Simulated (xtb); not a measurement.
xtb input:

```bash
xtb mol.xyz --gfn 2 --ohess tight --chrg 1 --uhf 0
```
mol.xyz:
```
11

C     -0.01846321     0.90310090     0.11117159
C     -1.08474205    -0.12672011     0.23735343
S     -0.00446195    -1.34782491    -0.58545367
C      1.09172967    -0.12959152     0.23911889
H     -0.03069917     1.66768806     0.96020084
H      0.01302127     1.49050290    -0.81266012
H     -1.99839124     0.15775304    -0.35712362
H     -1.40773340    -0.42167852     1.26445612
H      2.00259773     0.07991704    -0.35554103
H      1.38851647    -0.44240948     1.26269059
H      0.01281483    -1.90153304    -1.90038459
```

Q: What final total energy does it print?

A: -12.76201 Eh (GFN2-xTB).

It need not be the lowest isomer of its formula.
